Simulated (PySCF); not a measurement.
FGe, charge +1, singlet, at a GFN2-xTB geometry (a state made from the parent by changing its charge). Base run: TPSS/6-31G* (PySCF).

Geometry (Å):
```xyz
2

F      0.0000     0.0000    -1.3297
Ge     0.0000     0.0000     0.3740
```
Charge +1, spin multiplicity 1.
All else is at PySCF's defaults.
Base energy -2176.24959 Eh.

Variants of this job, named by their change:

```tsv
change	ΔE vs base (µEh)	grid points	electrons on the grid	outcome
base	0.0	34904	40.00000	converged
grids.atom_grid = (150, 974)	5.8	150480	40.00000	converged
grids.radi_method = delley	18.7	35720	40.00000	converged
grids.radi_method = mura_knowles	0.5	32760	40.00000	converged
grids.prune = dft.gen_grid.sg1_prune	-	-	-	input refused
grids.level = 7	5.8	175872	40.00000	converged
grids.atom_grid = (30, 110)	-581	4912	39.99917	converged
grids.atom_grid = (50, 194)	-178	12696	40.00008	converged
grids.becke_scheme = stratmann	4.6	34904	40.00000	converged
grids.prune = off	0.0	61712	40.00000	converged
grids.atom_grid = (75, 302)	33.2	27304	39.99998	converged
```

- grids.prune = dft.gen_grid.sg1_prune: ended with `IndexError: index 32 is out of bounds for axis 0 with size 19`
